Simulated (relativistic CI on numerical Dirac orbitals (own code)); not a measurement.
# One change at a time: Cf LII

Base calculation: Dirac-Coulomb-Breit CI, KLI orbitals optimised for each configuration, QED by a radiative potential, unscaled Slater integrals.

Configurations in the expansion (outside the closed core [Ar] 3d10): 4s²4p⁶4d¹⁰4f, 4s²4p⁶4d⁹4f², 4s²4p⁵4d¹⁰4f², 4s²4p⁶4d¹⁰5s, 4s²4p⁶4d¹⁰5p, 4s4p⁶4d¹⁰4f², 4s²4p⁶4d⁹4f5s, 4s²4p⁶4d¹⁰5d, 4s²4p⁶4d¹⁰5f, 4s²4p⁶4d⁹4f5p, 4s²4p⁶4d¹⁰5g, 4s²4p⁶4d¹⁰6s, 4s²4p⁵4d¹⁰4f5s, 4s²4p⁶4d¹⁰6p, 4s²4p⁶4d⁹4f5f, 4s²4p⁶4d¹⁰6d, 4s²4p⁶4d¹⁰6f, 4s4p⁶4d¹⁰5s², 4s²4p⁶4d¹⁰7s, 4s²4p⁶4d¹⁰7p, 4s4p⁶4d¹⁰4f5p, 4s4p⁶4d¹⁰5p², 4s²4p⁶4d¹⁰8s, 4p⁶4d¹⁰4f³, 4p⁶4d⁹4f⁴, 4p⁵4d¹⁰4f⁴, 4p⁶4d⁹4f³5s. Double excitations out of closed p, d and f shells are left out; levels of such configurations are missing from the list, as are those of other unlisted configurations, and high levels can miss mixing partners. These lack a partner that the ground configuration has and come out too high: 4s²4p⁶4d⁹4f5p, 4s²4p⁵4d¹⁰4f5s, 4s²4p⁶4d⁹4f5f.

The lowest level and the first level of each name with at least 55 % of one term (blank where a level has no safe partner in the second run):

```json
{"Level": "4s²4p⁶4d¹⁰4f ²F°5/2", "Base (cm⁻¹)": "0", "Shift (cm⁻¹)": "0"}
{"Level": "4s²4p⁶4d¹⁰4f ²F°7/2", "Base (cm⁻¹)": "178668", "Shift (cm⁻¹)": "-586"}
{"Level": "4s²4p⁶4d⁹4f² ⁴F3/2", "Base (cm⁻¹)": "2528349", "Shift (cm⁻¹)": "+1354"}
{"Level": "4s²4p⁶4d⁹4f² ⁴P1/2", "Base (cm⁻¹)": "2657575", "Shift (cm⁻¹)": "+1346"}
{"Level": "4s²4p⁶4d⁹4f² ⁴K15/2", "Base (cm⁻¹)": "2727258", "Shift (cm⁻¹)": "+812"}
{"Level": "4s²4p⁶4d⁹4f² ²L17/2", "Base (cm⁻¹)": "2776417", "Shift (cm⁻¹)": "+777"}
{"Level": "4s²4p⁶4d⁹4f² ²D3/2", "Base (cm⁻¹)": "2788463", "Shift (cm⁻¹)": "+822"}
{"Level": "4s²4p⁶4d⁹4f² ⁴K17/2", "Base (cm⁻¹)": "2908149", "Shift (cm⁻¹)": "+266"}
```

At this charge energies of transitions that change n are usually good to better than 1 %, and those within a shell (Δn = 0) to a few per cent.

One thing was changed in a second run, which moved the levels as shown. Which?
A. QED terms removed
B. non-relativistic limit
C. Breit term removed
D. configuration mixing switched off

A. QED terms removed. QED shifts follow the density of s (and p1/2) electrons at the nucleus, so configurations move by their count of such electrons; where none moves, the smaller shifts of p3/2 electrons and of j = l + 1/2 against j = l − 1/2 set the pattern.

LS names give the leading component of a level, which can be under half, so a name can repeat, a term be missing and a line seem to break the LS rules.

Of two timed runs behind this, the shorter needed 2.4 s of wall time and the longer 3.6 s, on one thread of Arm Neoverse V1. The hosts were shared with other jobs, which can slow a run.
